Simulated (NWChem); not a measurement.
Species: C2H6O2Si; SMILES O=C[SiH2]CO

```xyz
11

O     -0.9481     2.1604     0.0870
C      0.2278     1.8735    -0.0548
Si     0.8129     0.0292     0.0001
C     -0.6891    -1.1277    -0.1787
O     -0.3227    -2.4965     0.0482
H      0.9745     2.6926    -0.2098
H      1.8342    -0.2046    -1.0565
H      1.4625    -0.1932     1.3252
H     -1.5175    -0.8057     0.4698
H     -1.0700    -1.0849    -1.2044
H     -0.1314    -2.5986     0.9932
```
Atoms are numbered in this order, from 1.

Results from NWChem. The geometry was optimised at B3LYP/6-31G* (spherical d). Hybrids' shares of exact exchange are those that their runs print; pure functionals count as 0. The functionals differ in more than this share.

```
row              share of exact exchange  highest occupied level (eV)
---------------  -----------------------  ---------------------------
PBE/def2-TZVP                       0.00                        -5.56
TPSSh/def2-TZVP                     0.10                        -6.26
B3LYP/def2-TZVP                     0.20                     withheld
PBE0/def2-TZVP                      0.25                        -7.05
```

Q: Fit a straight line of the last column on the one before it, predict the withheld value, and compare with the run.

A: 
1. Means of the 3 shown rows: x = 0.117, y = -6.290. Slope Σ(x − x̄)(y − ȳ)/Σ(x − x̄)² = -0.1870/0.03167 = -5.905; intercept -5.601.
2. The shown rows scatter about the line by 0.049 (root mean square); the largest residual is -0.07, at TPSSh/def2-TZVP.
3. At x = 0.20 (B3LYP/def2-TZVP; inside the shown range) the line gives -6.78.
4. The run gives -6.85, -0.07 from the line, 1.4 times the scatter.
